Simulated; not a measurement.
Reactions of CH4AlNO, SMILES `[NH2][AlH][CH]=O`.

Isolated molecules relaxed with PBE0-D4/def2-TZVP; ΔE leaves out vibrations. CCSD(T)/CBS is the MP2 limit (def2-TZVPP, def2-QZVPP) plus CCSD(T) − MP2 in def2-TZVPP, frozen cores. This one scheme is used for every species. DFT in def2-TZVPP. For Br outer-core shells are correlated without core-valence functions, which leaves a few kJ/mol of doubt a bond. Scalar relativity is left out up to krypton. One conformer a species, not always the lowest.

```tsv
reaction	CCSD(T)/CBS(def2) (eV)
`[NH2][AlH][CH]=O` + HBr → `[NH2][AlH][Br]` + `C=O`	?
`[NH2][AlH][CH]=O` + `CCS` → `CCSC=O` + `[NH2][AlH2]`	-0.43
`[NH2][AlH][CH]=O` + NH₃ → `[NH2][AlH][NH2]` + `C=O`	?
`[NH2][AlH][CH]=O` + `OB[SiH3]` → `O=C[SiH2]BO` + `[NH2][AlH2]`	-0.20
`[NH2][AlH][CH]=O` + `BS` → `B[S][AlH][NH2]` + `C=O`	-1.23
`[NH2][AlH][CH]=O` + `[SiH3]N[SiH3]` → `[NH2][AlH][N]([SiH3])[SiH3]` + `C=O`	-1.27
```

Problem. Fill in the missing values. (An estimate is asked.)

Solution. Computed: `[NH2][AlH][CH]=O` + HBr → `[NH2][AlH][Br]` + `C=O`: -1.94 eV; `[NH2][AlH][CH]=O` + NH₃ → `[NH2][AlH][NH2]` + `C=O`: -1.07 eV.

Largest T1 diagnostic: 0.017, for `O=C[SiH2]BO`.

Wall-clock times of runs on species here (2 to 14 atoms): PBE0-D4/def2-TZVPP single point (15 runs), 0.35 to 6 s each; PBE0-D4/def2-TZVP vibrational analysis (13 runs), 3.5 s to 2.8 min each. They ran on 2 to 4 threads of various AMD EPYC, Arm Neoverse and Intel Xeon processors (where recorded). Some hosts were shared, and the program was a development build.
